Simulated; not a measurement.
One start relaxed at several levels (unnamed code in def2-TZVP with def2 ECPs; correlated levels with the program's default frozen cores; the program runs unrestricted): [PtO]+, multiplicity 4.

```xyz
2

Pt     0.0010    -0.0233    -0.9163
O     -0.0010     0.0233     0.9163
```
Charge +1, spin multiplicity 4.

CCSD(T) started from a stationary point reached with PBE0/def2-TZVP with def2 ECPs. Bonds are judged by distance (1.2 times the sum of covalent radii, 1.32 for bridging hydrogen, 1.5 where pieces are held stiffly; atoms across a flat four-ring of two O, N, S or halogen bridges, and doubly bridged s-block atoms, are not joined).

The multiplicity alone is fixed; the levels may sit in different spatial states.

| level | first stationary point | lowering from it (kcal/mol) | final structure | point group | O–Pt bonds (Å) | lowest mode (cm⁻¹) | rough cost (core-s, shared machine) |
|---|---|---|---|---|---|---|---|
| PBE | minimum | 0.0 | same bonds | C∞v | 1.737 | 829 | 30 |
| r2SCAN | minimum | 0.0 | same bonds | C∞v | 1.724 | 855 | 70 |
| B3LYP (VWN5) | minimum | 0.0 | same bonds | C∞v | 1.743 | 804 | 40 |
| PBE0 | minimum | 0.0 | same bonds | C∞v | 1.725 | 832 | 30 |
| CCSD(T) | minimum | 0.0 | same bonds | C∞v | [?] | [?] | 2000 (from a pre-relaxed start) |

Question: Estimate the withheld CCSD(T) entries.

Answer: 
- CCSD(T), O–Pt bonds (Å): 1.738
- CCSD(T), lowest mode (cm⁻¹): 818

No other multiplicity that converged ends lower. Spin–orbit coupling is left out, which matters for heavy atoms.
PBE: At the end point <S²> = 3.75.
r2SCAN, B3LYP (VWN5), PBE0: At the end point <S²> = 3.76.
CCSD(T): At the end point <S²> of the reference = 3.79.
CCSD(T): Frozen orbitals beyond the core potentials: 1.
CCSD(T): The T1 diagnostic is 0.069, a warning sign for a single-reference method.
